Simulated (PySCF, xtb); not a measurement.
Sb(Me)2(TeH) (C2H7SbTe), SMILES [CH3][Sb]([CH3])[TeH].

Harmonic wavenumbers (cm⁻¹) from GFN2-xTB (xtb 6.7.1) at its own minimum, in rising order: 53, 103, 123, 134, 145, 181, 210, 499, 507, 526, 739, 765, 775, 794, 1287, 1296, 1469, 1476, 1477, 1482, 1926, 3020, 3027, 3038, 3040, 3041, 3044.

Q: What does PySCF with PBE-D3(BJ)/def2-SVP give at its own minimum? (Estimate from the structure and the level; the computed values follow.)

A: 55, 113, 118, 123, 140, 174, 181, 487, 488, 527, 696, 726, 748, 802, 1157, 1171, 1373, 1376, 1383, 1387, 2056, 2982, 2983, 3095, 3096, 3112, 3112. Paired by order, the mean absolute difference is 49 cm⁻¹ and the zero-point energies are 48.9 and 48.1 kcal/mol.
